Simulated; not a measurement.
Reactions of C₂H₉FSi₂, SMILES `C[SiH2]C[SiH2]F`.

Gas-phase electronic energies from the program, PBE0-D4/def2-TZVP geometries. CCSD(T)/CBS adds triple-zeta CCSD(T) − MP2 to the extrapolated MP2 energy (def2 sets, frozen cores). This one scheme is used for every species. DFT in def2-TZVPP. B3LYP here is the variant with VWN-RPA as its local correlation; programs differ in this. For Se outer-core shells are correlated without core-valence functions, which leaves a few kJ/mol of doubt a bond. Scalar relativity is left out up to krypton. One conformer a species, not always the lowest.

```tsv
reaction	B3LYP-D4 (eV)
`C[SiH2]C[SiH2]F` + `F[SiH3]` → `C[SiH2][SiH2]F` + `C[SiH2]F`	0.10
`C[SiH2]C[SiH2]F` + `NCF` → `FCN[SiH2]F` + `C[SiH2]C`	-0.52
`C[SiH2]C[SiH2]F` + `CO[Si](Cl)(Cl)Cl` → `C[SiH2]C[SiH2]Cl` + `CO[Si](F)(Cl)Cl`	-0.11
`C[SiH2]C[SiH2]F` + `OC[SeH]` → `F[SiH2]OC[SeH]` + `C[SiH2]C`	-1.03
`C[SiH2]C[SiH2]F` + PH₃ → `C[SiH2]P` + `C[SiH2]F`	-0.16
`C[SiH2]C[SiH2]F` + `C[CH2][AlH2]` → `F[SiH2][CH2][AlH2]` + `CC[SiH2]C`	-0.14
`C[SiH2]C[SiH2]F` + `N=C(F)F` → `CN=C(F)F` + `F[SiH2]C[SiH3]`	0.71
`C[SiH2]C[SiH2]F` + CH₃OH → `COC[SiH2]F` + `C[SiH3]`	1.09
`C[SiH2]C[SiH2]F` + `[AlH2][CH2]Cl` → `F[SiH2]C[SiH2]Cl` + `C[CH2][AlH2]`	-1.13
`C[SiH2]C[SiH2]F` + `FBS` → `C[SiH2]BS` + `FC[SiH2]F`	2.70
```

**Question.** Give the CCSD(T)/CBS values in the same order. (An estimate is asked.)

**Answer.** The program gave: 0.15, -0.52, -0.13, -1.01, -0.15, -0.17, 0.75, 1.20, -1.17, 2.78 eV.

Largest T1 diagnostic: 0.014, for `C[SiH2]BS`.

Wall-clock times of runs on species here (4 to 14 atoms): PBE0-D4/def2-TZVPP single point (28 runs), 0.55 to 5.5 s each on 2 to 4 threads, plus one NVIDIA H100 GPU for one of the runs; PBE0-D4/def2-TZVP vibrational analysis (23 runs), 7.5 s to 3.6 min each on 2 to 4 threads. They ran on various AMD EPYC, Arm Neoverse and Intel Xeon processors (where recorded). Some hosts and some GPUs were shared, and the program was a development build.
